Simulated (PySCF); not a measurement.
A PySCF script (with the pyscf-properties extension) for the NMR shieldings of SMILES C1=C(C)[C@H]1[Si@@H](BF)C(F)F, C$_{5}$H$_{8}$BF$_{3}$Si, on a GFN2-xTB geometry:

```python
import basis_set_exchange as bse
import numpy as np
from pyscf import gto, dft
from pyscf.prop import nmr

atoms = """
C     2.684171    1.237759    0.287254
C     1.770528    0.295022   -0.354973
C     1.236813   -0.293967   -1.375795
C     0.689405   -0.715295   -0.019346
Si   -1.015306   -0.168351    0.608043
B    -1.777052    1.385844   -0.343876
F    -1.286235    2.578787   -0.080285
C    -2.147151   -1.734136    0.350393
F    -2.349553   -1.954843   -0.982796
F    -3.387693   -1.518275    0.881297
H     3.246164    1.799275   -0.456838
H     2.116611    1.928940    0.910536
H     3.380346    0.701016    0.932258
H     1.147519   -0.471618   -2.417614
H     1.034281   -1.679860    0.359606
H    -0.949104   -0.086569    2.083290
H    -2.617996    1.381601   -1.167772
H    -1.784506   -2.679009    0.774962
"""
names = dict.fromkeys(["C", "Si", "B", "F", "H"], "pcSseg-1")
basis = {el: gto.basis.parse(bse.get_basis(n, elements=[el], fmt="nwchem")) for el, n in names.items()}
mol = gto.M(atom=atoms, basis=basis, charge=0, verbose=0)
mf = dft.RKS(mol, xc="PBE0")
mf.grids.level = 2
mf.grids.alignment = dft.numint.BLKSIZE   # the property module wants whole blocks of grid points
mf.conv_tol = 1e-9
mf.kernel()

calc = nmr.RKS(mf)   # GIAO
C = mf.mo_coeff
Co = C[:, mf.mo_occ > 0]
resp = mf.gen_response(singlet=True, hermi=2)
def vind(x):   # induced exchange potential for any number of trial vectors
    d = np.einsum("pi,xij,qj->xpq", C, 2 * x.reshape(-1, C.shape[1], Co.shape[1]), Co, optimize=True)
    return np.einsum("xpq,pi,qj->xij", resp(d - d.transpose(0, 2, 1)), C, Co, optimize=True).ravel()
mo1, _ = nmr.rhf.solve_mo1(calc, with_cphf=vind)
sigma = calc.kernel(mo1)
for i, s in enumerate(sigma):   # ppm
    w = np.linalg.eigvalsh((s + s.T) / 2)
    print("%2d %-2s iso %8.1f  s11 %8.1f  s22 %8.1f  s33 %8.1f" % (i, mol.atom_pure_symbol(i), w.mean(), *w))
```

Question: What are the results?

Answer: 
```
 0 C  iso    171.7  s11    154.8  s22    174.6  s33    185.8
 1 C  iso     56.7  s11    -89.9  s22     89.5  s33    170.7
 2 C  iso     78.3  s11    -58.8  s22    121.1  s33    172.4
 3 C  iso    179.3  s11    136.4  s22    150.8  s33    250.8
 4 Si iso    404.2  s11    370.9  s22    410.4  s33    431.2
 5 B  iso     24.6  s11    -69.6  s22     54.5  s33     89.0
 6 F  iso     91.8  s11   -203.8  s22    -80.6  s33    560.0
 7 C  iso     56.2  s11     33.1  s22     64.6  s33     70.9
 8 F  iso    320.9  s11    191.2  s22    316.9  s33    454.6
 9 F  iso    318.1  s11    185.2  s22    314.4  s33    454.7
10 H  iso     29.1  s11     24.6  s22     27.3  s33     35.3
11 H  iso     29.3  s11     24.8  s22     28.1  s33     34.9
12 H  iso     29.4  s11     25.4  s22     26.7  s33     36.0
13 H  iso     25.0  s11     21.6  s22     25.2  s33     28.4
14 H  iso     31.0  s11     24.1  s22     28.3  s33     40.5
15 H  iso     27.6  s11     24.0  s22     27.1  s33     31.7
16 H  iso     25.2  s11     22.3  s22     24.5  s33     28.9
17 H  iso     25.1  s11     23.5  s22     25.0  s33     26.8
```

These numbers come from an equivalent density-fitted implementation of the same equations, which agrees with the script to about 0.01 ppm for H and up to a few tenths of a ppm for heavy atoms, so last digits may differ.

Size and cost of the density-fitted run: 217 basis functions, 3.8 min wall time (2.5 min CPU) on 1 thread of an Intel Xeon, shared host; peak memory 0.97 GiB.
